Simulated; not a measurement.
`N[SiH2]B(F)F` + `C[SiH2]C` → `C[SiH2]CB(F)F` + `N[SiH3]`  (formal exchange of groups at a B–Si bond)

Calculated with an electronic-structure code (gas phase, PBE0-D4/def2-TZVP geometries, no zero-point term in ΔE). CCSD(T)/CBS is the MP2 limit (def2-TZVPP, def2-QZVPP) plus CCSD(T) − MP2 in def2-TZVPP, frozen cores. This one scheme is used for every species. DFT in def2-TZVPP. Each species was taken in one conformer, which may not be the lowest.

| level | ΔE (kJ/mol) |
| --- | --- |
| PBE0-D4 | -45.5 |
| ωB97X-V | -47.0 |
| B2PLYP | -47.6 |
| HF/def2-TZVPP | -53.5 |
| MP2/def2-TZVPP | -55.2 |
| CCSD/def2-TZVPP | -50.4 |
| CCSD(T)/def2-TZVPP | -49.8 |
| HF/CBS(def2) | -53.7 |

Task: What does CCSD(T)/CBS give? (An estimate is asked.)

Result: the program gave: -49.1 kJ/mol. The listed levels differ from it by 3.6, 2.1, 1.5, -4.4, -6.1, -1.3, -0.7, -4.6 kJ/mol.

Largest T1 diagnostic among the species: 0.013.

From PBE to PBE0 (25 % exact exchange), in def2-TZVPP and without D4, ΔE moves by −5.9 kJ/mol.

CCSD(T)/CBS has its own doubt, a few kJ/mol and more with outer-core shells, so smaller differences from it don't rank the levels.

Wall-clock times of runs on species here: PBE0-D4/def2-TZVP vibrational analysis (3 runs), 15 to 87 s each. They ran on 2 to 4 threads of AMD EPYC 9R45 or Arm Neoverse V2 (where recorded). Some shared hosts; development build.
